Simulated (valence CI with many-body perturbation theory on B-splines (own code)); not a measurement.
## Mc³²⁺: calculated level list

Method: valence CI with perturbative core correlation (CI+MBPT): five valence electrons over a frozen Dirac-Fock core [Xe] 4f14 5d10, a basis of 7 s, 7 p, 7 d, 7 f, 4 g, 2 h functions for each j, with the one-electron correlation potential Σ1, the two-electron term Σ2, the three-electron term Σ3, Breit, model QED; selected CI, second order for the rest, scaled by the run's own slope (own B-spline code, finite nucleus).

No measured spectrum was set against this ion. As an estimate, large intervals hold to a few tenths of a per cent, small ones and those within an open d or f shell to about a per cent. Among the levels kept, up to 990 cm⁻¹ of a level comes from second order outside the variational space, and about a tenth of that is noise between levels of different J, which matters for small intervals. The start configuration was taken from a lighter ion of the sequence.

Levels 1 to 45 of 210, with energies above the lowest level, (5f5/2^5) J=5/2. "Leading %" is the weight of the configuration and term that name the level; weights of strongly mixed levels are sums over their largest components and can fall short. In the jj column 3d3/2^4 stands for four electrons in 3d with j = 3/2. Lifetimes count E1, E2, E3, M1 and M2 decay at the calculated energies, and are blank where another channel may lead or the interval is too uncertain; long ones can be off by a factor of two.

| No. | Configuration | Term | J | E (eV) | Leading % | Lifetime | g | Leading jj |
| --- | --- | --- | --- | --- | --- | --- | --- | --- |
| 1 | 5f5 | 4G° | 5/2 | 0.000 | 35 |  | 0.744 | 5f5/2^5 (95 %) |
| 2 | 5f5 | 6H° | 7/2 | 8.018 | 42 | 91.8 μs | 0.971 | 5f5/2^4 5f7/2 (95 %) |
| 3 | 5f5 | 6H° | 5/2 | 8.684 | 31 | 107 μs | 0.917 | 5f5/2^4 5f7/2 (93 %) |
| 4 | 5f5 | 4F° | 3/2 | 9.111 | 37 | 178 μs | 0.847 | 5f5/2^4 5f7/2 (96 %) |
| 5 | 5f4 6s | 6I | 7/2 | 9.141 | 47 | 585 μs | 0.605 | 5f5/2^4 6s (90 %) |
| 6 | 5f5 | 6F° | 1/2 | 10.034 | 39 | 40.5 ms | -0.096 | 5f5/2^4 5f7/2 (92 %) |
| 7 | 5f5 | 2L° | 15/2 | 10.839 | 28 |  | 0.992 | 5f5/2^4 5f7/2 (98 %) |
| 8 | 5f5 | 6H° | 9/2 | 10.848 | 26 | 3.01 ms | 1.008 | 5f5/2^4 5f7/2 (88 %) |
| 9 | 5f4 6s | 6I | 9/2 | 10.925 | 23 | 8.89 ms | 0.940 | 5f5/2^4 6s (91 %) |
| 10 | 5f5 | 4I° | 11/2 | 11.605 | 21 | 212 ms | 1.005 | 5f5/2^4 5f7/2 (92 %) |
| 11 | 5f5 | 2K° | 13/2 | 12.019 | 21 | 115 ms | 0.996 | 5f5/2^4 5f7/2 (92 %) |
| 12 | 5f4 6s | 4F | 3/2 | 12.385 | 43 | 10.3 μs | 0.582 | 5f5/2^4 6s (96 %) |
| 13 | 5f5 | 6F° | 7/2 | 12.428 | 20 | 809 μs | 1.085 | 5f5/2^4 5f7/2 (81 %) |
| 14 | 5f4 6s | 4F | 5/2 | 13.045 | 23 | 15.5 μs | 1.145 | 5f5/2^4 6s (94 %) |
| 15 | 5f5 | 4G° | 9/2 | 13.724 | 17 | 1.73 ms | 1.092 | 5f5/2^4 5f7/2 (83 %) |
| 16 | 5f5 | 4P° | 5/2 | 14.512 | 18 | 488 μs | 1.266 | 5f5/2^4 5f7/2 (85 %) |
| 17 | 5f5 | 4G° | 11/2 | 15.209 | 24 | 5.16 ms | 1.114 | 5f5/2^4 5f7/2 (83 %) |
| 18 | 5f5 | 4P° | 3/2 | 15.628 | 27 | 2.64 ms | 1.525 | 5f5/2^4 5f7/2 (92 %) |
| 19 | 5f5 | 6H° | 9/2 | 17.978 | 34 | 44.8 μs | 1.023 | 5f5/2^3 5f7/2^2 (89 %) |
| 20 | 5f4 6s | 6I | 11/2 | 18.194 | 59 | 89.3 μs | 1.043 | 5f5/2^3 5f7/2 6s (91 %) |
| 21 | 5f4 6s | 6I | 9/2 | 18.282 | 53 | 49.3 μs | 0.920 | 5f5/2^3 5f7/2 6s (86 %) |
| 22 | 5f5 | 6F° | 5/2 | 18.313 | 33 | 38.9 μs | 0.913 | 5f5/2^3 5f7/2^2 (93 %) |
| 23 | 5f4 6s | 4P | 1/2 | 18.552 | 45 | 1.39 ms | 2.427 | 5f5/2^4 6s (92 %) |
| 24 | 5f5 | 4F° | 3/2 | 18.997 | 48 | 59.2 μs | 0.752 | 5f5/2^3 5f7/2^2 (95 %) |
| 25 | 5f5 | 6H° | 11/2 | 19.095 | 42 | 92.4 μs | 1.043 | 5f5/2^3 5f7/2^2 (86 %) |
| 26 | 5f5 | 4M° | 15/2 | 19.102 | 35 | 104 μs | 1.064 | 5f5/2^3 5f7/2^2 (97 %) |
| 27 | 5f5 | 2G° | 7/2 | 19.204 | 22 | 56.4 μs | 1.042 | 5f5/2^3 5f7/2^2 (83 %) |
| 28 | 5f4 6s | 6F | 1/2 | 19.253 | 65 | 108 μs | -0.376 | 5f5/2^3 5f7/2 6s (96 %) |
| 29 | 5f5 | 2P° | 1/2 | 19.338 | 52 | 58.6 μs | 0.225 | 5f5/2^3 5f7/2^2 (91 %) |
| 30 | 5f4 6s | 4G | 7/2 | 19.528 | 26 | 29.1 μs | 0.926 | 5f5/2^3 5f7/2 6s (90 %) |
| 31 | 5f5 | 4L° | 13/2 | 19.543 | 32 | 114 μs | 1.054 | 5f5/2^3 5f7/2^2 (90 %) |
| 32 | 5f4 6s | 6F | 3/2 | 20.033 | 36 | 7.11 μs | 0.769 | 5f5/2^3 5f7/2 6s (95 %) |
| 33 | 5f5 | 4M° | 17/2 | 20.093 | 53 | 133 μs | 1.020 | 5f5/2^3 5f7/2^2 (99 %) |
| 34 | 5f5 | 4D° | 7/2 | 20.264 | 24 | 191 μs | 1.252 | 5f5/2^4 5f7/2 (64 %) |
| 35 | 5f4 6s | 6G | 5/2 | 20.414 | 40 | 21.4 μs | 0.896 | 5f5/2^3 5f7/2 6s (97 %) |
| 36 | 5f4 6s | 4K | 13/2 | 20.461 | 34 | 86.7 μs | 1.026 | 5f5/2^3 5f7/2 6s (88 %) |
| 37 | 5f5 | 2D° | 5/2 | 20.514 | 17 | 45.7 μs | 1.149 | 5f5/2^3 5f7/2^2 (83 %) |
| 38 | 5f5 | 4G° | 7/2 | 20.721 | 33 | 101 μs | 1.035 | 5f5/2^3 5f7/2^2 (78 %) |
| 39 | 5f5 | 6F° | 9/2 | 20.900 | 31 | 62.9 μs | 1.089 | 5f5/2^3 5f7/2^2 (81 %) |
| 40 | 5f4 6s | 4I | 9/2 | 20.952 | 42 | 32.7 μs | 1.010 | 5f5/2^3 5f7/2 6s (98 %) |
| 41 | 5f4 6s | 4K | 15/2 | 21.225 | 30 | 72.3 μs | 1.029 | 5f5/2^3 5f7/2 6s (93 %) |
| 42 | 5f4 6s | 6F | 7/2 | 21.249 | 33 | 13.5 μs | 1.276 | 5f5/2^3 5f7/2 6s (94 %) |
| 43 | 5f5 | 4P° | 3/2 | 21.440 | 36 | 137 μs | 1.569 | 5f5/2^3 5f7/2^2 (92 %) |
| 44 | 5f5 | 4H° | 9/2 | 21.484 | 32 | 96.8 μs | 1.029 | 5f5/2^3 5f7/2^2 (92 %) |
| 45 | 5f5 | 4L° | 15/2 | 21.495 | 49 | 193 μs | 1.007 | 5f5/2^3 5f7/2^2 (96 %) |

Where two levels of one J and parity lie close, their mixing, g and order are uncertain.

The ionisation energy to 5f4 5I_4 of the next ion comes out as 940.4 eV. All 210 levels together are meant to be complete up to 36.400 eV.

The calculation behind this took 21 min (wall time) on one thread of Intel Xeon at 2.3 GHz. The host was shared, so the time is rough.
